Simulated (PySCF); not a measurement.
Species: C₇H₁₁ClSi.
Numbering: `[Cl:1][CH2:2][SiH2:3][C:4]1=[CH:5][C@H:6]1[CH:7]1[CH2:8][CH2:9]1`

Structure used (GFN2-xTB), in Å, numbered top down from 1:
```xyz
20
C7H11ClSi angstrom
Cl     2.2596    0.9731   -1.4308
C      2.3637    1.1556    0.3424
Si     2.3218   -0.5780    1.1519
C      0.6727   -1.2937    0.7056
C     -0.2902   -2.1764    0.7947
C     -0.5582   -1.0727   -0.1664
C     -1.5193    0.0229    0.1688
C     -2.6650    0.3179   -0.7545
C     -1.5215    1.2798   -0.6539
H      3.2827    1.7007    0.5440
H      1.5210    1.7769    0.6368
H      3.4113   -1.3825    0.5969
H      2.4544   -0.3985    2.6021
H     -0.6814   -3.0622    1.2337
H     -0.4743   -1.2667   -1.2331
H     -1.6968    0.1301    1.2335
H     -3.6157    0.5964   -0.3255
H     -2.7511   -0.2732   -1.6540
H     -1.6853    2.2240   -0.1559
H     -0.8335    1.3371   -1.4837
```

Definitions: NICS(0) = −σiso at the ring centroid; NICS(1) = −σiso and NICS(1)zz = −σzz at ±1 Å along the ring normal z. Level: GIAO PBE0/pcSseg-1 (PySCF, non-relativistic, gas phase) on the GFN2-xTB geometry, one conformer.

Ring bond lengths (Å), with Mayer bond orders in brackets: C4–C5 1.309 (1.70), C5–C6 1.488 (0.96), C6–C4 1.525 (0.87); C7–C8 1.501 (0.95), C8–C9 1.498 (0.98), C9–C7 1.502 (0.94).

Problem. What do the NICS probes read (ppm)?

Solution. 
| ring | type | NICS(0) | NICS(1), two faces | NICS(1)zz, two faces | rms pucker (Å) | centre to ring atoms, mean (Å) |
| --- | --- | --- | --- | --- | --- | --- |
| C4–C5–C6 | 3-membered carbocycle; formal bonds 1 double, 2 single | -28.1 | -7.2 / -8.0 | -12.7 / -16.9 | 0.00 | 0.83 |
| C7–C8–C9 | 3-membered carbocycle; formal bonds all single | -44.1 | -8.9 / -8.4 | -24.1 / -19.8 | 0.00 | 0.87 |

Problem. What do they say, and how far can they be read as aromaticity?

Solution. 
- C4–C5–C6: mean NICS(1)zz -14.8 ppm, shielded. C6 has four or more neighbours, so the value isn't read as a sign of a π ring current. The two faces differ by 4.2 ppm, so no symmetry operation interchanges them. NICS(0) lies 21 ppm below the mean NICS(1).
- C7–C8–C9: mean NICS(1)zz -21.9 ppm, shielded. C7, C8, C9 have four or more neighbours, so the value isn't read as a sign of a π ring current. The two faces differ by 4.3 ppm, so no symmetry operation interchanges them. NICS(0) lies 36 ppm below the mean NICS(1).

Problem. Give the inner angles of the rings and the Hirshfeld charges of the ring atoms.

Solution. 
- C4–C5–C6: C4 62.8° (-0.111 e), C5 65.7° (-0.038 e), C6 51.5° (-0.043 e); sum 180.0° against 180° for a flat convex ring.
- C7–C8–C9: C7 59.8° (-0.050 e), C8 60.1° (-0.093 e), C9 60.0° (-0.096 e); sum 180.0° against 180° for a flat convex ring.

Problem. What are the shieldings of the ring atoms and their hydrogens in the same run (means over atoms taken as equivalent)?

Solution. 
```json
{"atoms": "C4", "environment": "fully substituted alkene carbon", "σ isotropic (ppm)": "57.3", "principal values of the symmetric part, first atom (ppm)": "-81.1, 59.5, 193.5"}
{"atoms": "C5", "environment": "alkene CH carbon", "σ isotropic (ppm)": "36.9", "principal values of the symmetric part, first atom (ppm)": "-123.5, 58.6, 175.6"}
{"atoms": "C6", "environment": "allylic carbon", "σ isotropic (ppm)": "160.0", "principal values of the symmetric part, first atom (ppm)": "112.2, 125.3, 242.5"}
{"atoms": "C7", "environment": "three-membered-ring carbon", "σ isotropic (ppm)": "165.2", "principal values of the symmetric part, first atom (ppm)": "135.1, 141.9, 218.6"}
{"atoms": "C8", "environment": "three-membered-ring carbon", "σ isotropic (ppm)": "180.7", "principal values of the symmetric part, first atom (ppm)": "154.8, 175.5, 212.0"}
{"atoms": "C9", "environment": "three-membered-ring carbon", "σ isotropic (ppm)": "182.5", "principal values of the symmetric part, first atom (ppm)": "155.5, 177.1, 214.8"}
{"atoms": "H14", "environment": "vinylic hydrogen", "σ isotropic (ppm)": "22.99", "principal values of the symmetric part, first atom (ppm)": "18.5, 24.6, 25.8"}
{"atoms": "H15", "environment": "methine hydrogen", "σ isotropic (ppm)": "30.78", "principal values of the symmetric part, first atom (ppm)": "25.4, 28.5, 38.5"}
{"atoms": "H16", "environment": "methine hydrogen", "σ isotropic (ppm)": "31.94", "principal values of the symmetric part, first atom (ppm)": "26.3, 29.5, 40.0"}
{"atoms": "H17", "environment": "methylene hydrogen", "σ isotropic (ppm)": "31.19", "principal values of the symmetric part, first atom (ppm)": "25.3, 26.4, 41.9"}
{"atoms": "H18", "environment": "methylene hydrogen", "σ isotropic (ppm)": "31.37", "principal values of the symmetric part, first atom (ppm)": "25.8, 28.7, 39.6"}
{"atoms": "H19", "environment": "methylene hydrogen", "σ isotropic (ppm)": "31.32", "principal values of the symmetric part, first atom (ppm)": "25.5, 27.2, 41.3"}
{"atoms": "H20", "environment": "methylene hydrogen", "σ isotropic (ppm)": "30.94", "principal values of the symmetric part, first atom (ppm)": "25.7, 27.7, 39.5"}
```

Time and hardware: the PBE0/pcSseg-1 NMR shielding run behind this (20 atoms in its input) took 78 s of wall time on one thread of Arm Neoverse N1, with a peak memory of 1.1 GiB. The host was shared, so the time is rough.
